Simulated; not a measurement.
Relaxation path of Sn(Me)Cl3 (intended: SMILES [CH3][Sn]([Cl])([Cl])[Cl]) (reference geometry (rough xTB geometry)). Level of theory: PBE-D3(BJ)/def2-TZVP with def2 ECPs, restricted.

```xyz
8

C     -1.3009    -0.1819     0.0474
Sn     0.8947     0.1195    -0.0305
Cl     1.9094    -1.1909    -1.6577
Cl     1.4478     2.3256    -0.5218
Cl     1.9282    -0.3906     1.9838
H     -1.4799    -1.1735     0.4423
H     -1.7152     0.5791     0.6986
H     -1.6841    -0.0874    -0.9620
```
Charge 0, spin multiplicity 1.

Energy above the end point at the optimiser's evaluations (trial steps that it rejected included):

(evaluation, kcal/mol): (1, 1.08); (2, 0.20); (3, 0.01); (4, 0.01); (5, 0.01); (6, 0.00); (7, 0.00); (8, 0.00); (9, 0.00); (10, 0.00); (11, 0.00); (12, 0.00); (13, 0.00); (14, 0.00)

Distances along the way (Å):

| evaluation | C1–Sn2 | Sn2–Cl5 | C1–H6 |
|---|---|---|---|
| 1 | 2.22 | 2.32 | 1.08 |
| 3 | 2.14 | 2.34 | 1.09 |
| 6 | 2.14 | 2.34 | 1.10 |
| 8 | 2.14 | 2.34 | 1.10 |
| 11 | 2.14 | 2.34 | 1.10 |
| 14 | 2.14 | 2.34 | 1.10 |

Outcome: the intended bonds are there; minimum (C3v).
